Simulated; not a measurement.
Results at the PBE0-D4/def2-TZVP geometry: HOMO energy (PBE0/def2-TZVPP) -6.48 eV; LUMO energy (PBE/def2-TZVPP) -1.57 eV; HOMO energy (PBE/def2-TZVPP) -5.35 eV.

(1) Which molecule gave them?
A. `FC1=C(S)[SiH2]1`
B. `BNCO`
C. `FC1=CS[SiH2]1`
D. `[AlH]1[SiH2][SbH]1`

Answers

(1) C. The others give `BNCO`: -8.22, -1.02, -6.70; `[AlH]1[SiH2][SbH]1`: -6.05, -2.75, -5.20; `FC1=C(S)[SiH2]1`: -6.87, -1.40, -5.77.

Wall times of runs on species here: PBE0-D4/def2-TZVP vibrational analysis (4 runs), 95 s to 3.3 min each. They ran on 2 threads of AMD EPYC 7B13 or Arm Neoverse V1. Shared hosts; development build.
